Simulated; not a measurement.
Polarisabilities and homonuclear dispersion coefficients (atomic units). Level of theory: non-relativistic Kohn-Sham, LDA (Slater exchange, Perdew-Wang correlation), spin-polarised, spherical densities, point nucleus; open shells are filled with parallel spins first (spin-orbit coupling, left out, can overturn this in heavy ions) (a radial shooting solver on a logarithmic mesh with Libxc functionals). Response by self-consistent Sternheimer equations with the Hartree and adiabatic LDA kernel. For heavy and open-shell atoms this level of theory can miss by tens of per cent. "Uncoupled" leaves out the induced potential. Quadrupole and octupole values are given only where no p, d or f shell is open.

species,configuration,alpha1 (bohr^3),"alpha1, uncoupled",C6,recommended alpha1
Np+,[Rn] 5f4 6d1 7s1,103.2,156.5,-,-
Am+,[Rn] 5f7 7s1,112.5,157.8,-,-
Te,[Kr] 4d10 5s2 5p4,40.81,65.65,451.9,38 +/- 4
Rh2+,[Kr] 4d7,7.313,10.81,38.76,-
Pa,[Rn] 5f2 6d1 7s2,230.5,481.0,4456,154 +/- 20
Pb+,[Hg] 6p1,32.19,57.93,287.2,-

Recommended values: Schwerdtfeger and Nagle, table of static dipole polarisabilities (2023 update), measured or computed.

Beside tabulated values, note that relativity, absent from the non-relativistic runs, is large for the heavy elements.

Timing: 6 timed runs behind this took 0.94 to 5 s of wall time each (median 2.1 s), on one thread (processor not recorded).
